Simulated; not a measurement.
All-electron atom: neutral moscovium in [Rn] 5f14 6d8 7s2 7p3 6f2 (a chosen configuration; the ground configuration is not known). Calculated with a radial shooting solver on a logarithmic mesh with Libxc functionals: scalar-relativistic Kohn-Sham, PBE, spin-polarised, spherical densities, point nucleus; open shells are filled with parallel spins first (spin-orbit coupling, left out, can overturn this in heavy ions).

Local quantities along the radius. ELF = 1/(1 + alpha^2) is the electron localisation function; alpha = (tau - tau_W)/tau_unif compares the Pauli kinetic energy density with that of the uniform gas (summed over spins). tau is taken from the large components.

```
   r/bohr * ELF (the largest magnitude, 1, reaches the edge; | marks zero)
 0.001061 |                                                      *
 0.001509 |                                                      *
 0.002163 |                                                      *
 0.003076 |                                                      *
 0.004409 |                                                     *
 0.006268 |                                               *
 0.008985 |                             *
  0.01278 |                 *
  0.01817 |                            *
  0.02604 |                                        *
  0.03702 |                                  *
  0.05307 |                  *
  0.07546 |                                 *
   0.1073 |                                *
   0.1538 |                   *
   0.2187 |                                     *
   0.3134 |                   *
   0.4457 |                              *
   0.6337 |                              *
   0.9083 |                         *
    1.291 |                            *
    1.851 |                        *
    2.632 |                               *
    3.773 |           *
    5.364 |*
    7.628 | *
    10.93 | *
    15.55 |*
    22.28 *
    31.68 *
```

On this mesh the ELF has minima near r = 0.013, 0.053, 0.15, 0.37, 0.76, 1.9 bohr, which separate the shells, and maxima near 0.026 (0.75), 0.090 (0.69), 0.22 (0.70), 0.53 (0.64), 1.1 (0.53), 2.6 (0.58).

Time and hardware: the run behind this took 0.57 s of wall time on one thread of Arm Neoverse V2. The host was shared with other jobs, which can slow a run.
